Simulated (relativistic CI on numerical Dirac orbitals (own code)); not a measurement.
Calculated at this level of theory: Dirac-Coulomb-Breit CI, separate exchange-only KLI orbitals for each configuration, a model potential for QED, unscaled Slater integrals (own radial code, finite nucleus).

The strongest absorption lines from the ground level of an ion, among the configurations computed and to levels below about 294 eV (vacuum wavelength in nm, gf): 6.9435 (1.9), 9.4392 (8.7), 9.4596 (5.3), 9.5029 (3.4), 9.6136 (0.57), 12.561 (1.2), 12.667 (4.5), 12.874 (2.3).

(1) Which ion is it?
A. Rn21+
B. Rn19+
C. Th23+
D. Rn17+

## Answers

(1) B. Rn19+ has 67 electrons and the ground level 4f14 5s2 5p5 2P°_3/2; the strongest line goes to 4f14 5s2 5p4 5d 2D_5/2. The pattern of lines fixes the number of electrons, and along that sequence the line energies rise steadily with the charge (about as its square where n changes within one kind of shell, about linearly where n is kept but much faster in heavy ions where fine structure, which grows about as Z⁴, sets the gap, and irregularly where shells cross), which fixes Z. Configurations outside the model, such as inner-shell arrays, can give stronger lines. At this charge energies of transitions that change n are usually good to better than 1 %, and those within a shell (Δn = 0) to a few per cent.

LS names give the leading component of a level, which can be under half, so a name can repeat, a term be missing and a line seem to break the LS rules.

The calculation behind this needed 2.5 s on one thread of Intel Xeon Platinum 8375C (Ice Lake). The host was shared with other jobs.
